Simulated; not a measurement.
Two members of one family (Series SiMe3X), computed with an electronic-structure code in the gas phase. The two geometries come from different levels. Binding counts from free atoms in the multiplicity of their measured ground term, without zero-point energy. The structures are stationary points that may keep the symmetry of their start.

First: SiClMe3 (singlet, charge 0, PBE-D4/def2-SVP geometry).

Cartesian coordinates in Å:
```
Si -0.276 -0.169 0.253
Cl -1.697 -1.032 1.549
C -1.170 1.124 -0.783
H -1.993 0.662 -1.366
H -0.467 1.604 -1.496
H -1.605 1.914 -0.140
C 0.421 -1.547 -0.822
H 0.907 -2.325 -0.200
H 1.177 -1.145 -1.529
H -0.382 -2.032 -1.413
C 1.061 0.613 1.321
H 1.558 -0.150 1.954
H 0.633 1.388 1.988
H 1.835 1.093 0.684
```

```csv
level,HOMO (eV),LUMO (eV),gap (eV),binding per atom (eV)
PBE-D4/def2-SVP,-6.78,0.59,7.37,3.94
PBE-D4/def2-TZVP,-6.99,0.07,7.06,3.93
revPBE-D4/def2-TZVP,-6.94,0.15,7.09,3.86
r2SCAN-D4/def2-TZVP,-7.31,0.74,8.05,3.90
PBE0-D4/def2-SVP,-8.19,1.40,9.59,3.91
```

Second: Si(OMe)Me3 (singlet, charge 0, r2SCAN-D4/def2-SVP geometry).

```
atom   x (Å)   y (Å)   z (Å)
 Si1   0.312  -0.200  -0.038
  O2   0.104   1.443  -0.318
  C3  -1.112   2.124  -0.150
  H4  -1.910   1.730  -0.810
  H5  -0.964   3.188  -0.402
  H6  -1.482   2.076   0.893
  C7  -0.825  -1.187  -1.161
  H8  -0.653  -0.937  -2.220
  H9  -1.889  -1.000  -0.941
 H10  -0.655  -2.271  -1.042
 C11  -0.065  -0.595   1.760
 H12   0.563   0.005   2.438
 H13   0.126  -1.659   1.980
 H14  -1.119  -0.394   2.014
 C15   2.106  -0.531  -0.437
 H16   2.768   0.075   0.202
 H17   2.329  -0.277  -1.485
 H18   2.365  -1.591  -0.282
```

What does the change do? Estimate second minus first.


```
              level  Δ HOMO (eV)  Δ LUMO (eV)  Δ gap (eV)  Δ binding per atom (eV)
    PBE-D4/def2-SVP         0.89         0.05       -0.84                     0.12
   PBE-D4/def2-TZVP         0.90         0.04       -0.86                     0.11
revPBE-D4/def2-TZVP         0.90         0.06       -0.85                     0.10
r2SCAN-D4/def2-TZVP         0.91         0.10       -0.81                     0.10
   PBE0-D4/def2-SVP         0.74         0.06       -0.67                     0.10
```

Cost: 18 timed runs behind this (inputs of 14 to 18 atoms) took 1.2 to 29 s of wall time each (median 4.6 s), on 2 to 4 threads of AMD EPYC 7R13 or Arm Neoverse V1. Of these: PBE-D4/def2-SVP single point (2 runs, 14 to 18 atoms), 1.2 to 1.9 s each on 2 to 4 threads; revPBE-D4/def2-TZVP single point (2 runs, 14 to 18 atoms), 2.1 to 3.7 s each on 2 to 4 threads; PBE-D4/def2-SVP relaxation (14 atoms), 11 s on 4 threads; r2SCAN-D4/def2-SVP relaxation (18 atoms), 20 s on 2 threads. The times give a sense of scale, and aren't a controlled comparison. The hosts were shared with other jobs. The program was a development build.
